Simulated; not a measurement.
All-electron atom: Hs+ in [Rn] 5f14 6d5 7s2. Method: non-relativistic Kohn-Sham, exchange-only LDA, spin-polarised, spherical densities, point nucleus; open shells are filled with parallel spins first (spin-orbit coupling, left out, can overturn this in heavy ions); relativity is left out, which matters for an element this heavy; computed with a radial shooting solver on a logarithmic mesh with Libxc functionals.

Unscreened Slater integrals over Kohn-Sham orbitals (cm^-1). They are taken over the spin-up orbitals.

integral    value
F0(7s,7s)   62228
F0(7s,6d)   73619
G2(7s,6d)   14639
F0(7s,6p)   76742
G1(7s,6p)  5211.0
F0(7s,5f)   80581
G3(7s,5f)  2605.2
F0(6d,6d)  107100
F2(6d,6d)   57147
F4(6d,6d)   38269
F0(6d,6p)  120460
F2(6d,6p)   61515
G1(6d,6p)   73692
G3(6d,6p)   46190
F0(6d,5f)  134540
F2(6d,5f)   38310
F4(6d,5f)   18675
G1(6d,5f)   12392
G3(6d,5f)   11307
G5(6d,5f)  9156.6
F0(6p,6p)  141860
F2(6p,6p)   77996
F0(6p,5f)  169680
F2(6p,5f)   62540
G2(6p,5f)   25575
G4(6p,5f)   21069
F0(5f,5f)  259040
F2(5f,5f)  131910
F4(5f,5f)   87820
F6(5f,5f)   65211

Derived for the open shells (J is the average intra-shell exchange parameter used in DFT+U). 6d: Racah B = F2/49 - 5 F4/441 = 732.4 cm^-1, C = 35 F4/441 = 3037 cm^-1, C/B = 4.15, F4/F2 = 0.670, J = (F2 + F4)/14 = 6815 cm^-1.

The run behind this took 0.24 s on one thread (processor not recorded).
